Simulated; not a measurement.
`C[SiH2]B(O)Cl` and `C=C[SiH2]B(O)Cl` differ in one atom or group.

PBE0-D4/def2-TZVP geometries, multiplicity 1. Each molecule was computed in one conformer, which needn't be the lowest.

| property | `C[SiH2]B(O)Cl` |
| --- | --- |
| HOMO energy (ωB97M-V/def2-TZVPP) / eV | -10.11 |
| LUMO energy (PBE0/def2-TZVPP) / eV | -1.03 |
| HOMO–LUMO gap (PBE/def2-TZVPP) / eV | 4.74 |
| size of the dipole moment (PBE/def2-TZVPP) / D | 1.91 |
| LUMO energy (PBE/def2-TZVPP) / eV | -1.94 |
| LUMO energy (B3LYP/def2-TZVPP) / eV | -1.21 |

Give the same properties after the change, and the shifts. (Best estimate.)

The program gave:
| property | `C=C[SiH2]B(O)Cl` | shift |
| --- | --- | --- |
| HOMO energy (ωB97M-V/def2-TZVPP) / eV | -10.18 | -0.07 |
| LUMO energy (PBE0/def2-TZVPP) / eV | -1.14 | -0.11 |
| HOMO–LUMO gap (PBE/def2-TZVPP) / eV | 4.71 | -0.03 |
| size of the dipole moment (PBE/def2-TZVPP) / D | 1.87 | -0.04 |
| LUMO energy (PBE/def2-TZVPP) / eV | -2.06 | -0.12 |
| LUMO energy (B3LYP/def2-TZVPP) / eV | -1.31 | -0.10 |

Dipoles are sizes alone; their direction can turn.

B3LYP here is the variant with VWN-RPA as its local correlation; programs differ in this.

Positive LUMOs are unbound, so they and the gaps depend on the basis.

Wall-clock times of runs on species here (11 to 12 atoms): PBE0-D4/def2-TZVPP single point (2 runs), 2.5 to 4.8 s each; wB97M-V/def2-TZVPP single point (2 runs), 9.5 to 18 s each; PBE0-D4/def2-TZVP relaxation (2 runs), 26 to 85 s each. They ran on 4 threads of Arm Neoverse V1 or Arm Neoverse V2. The hosts were shared, and the program was a development build.
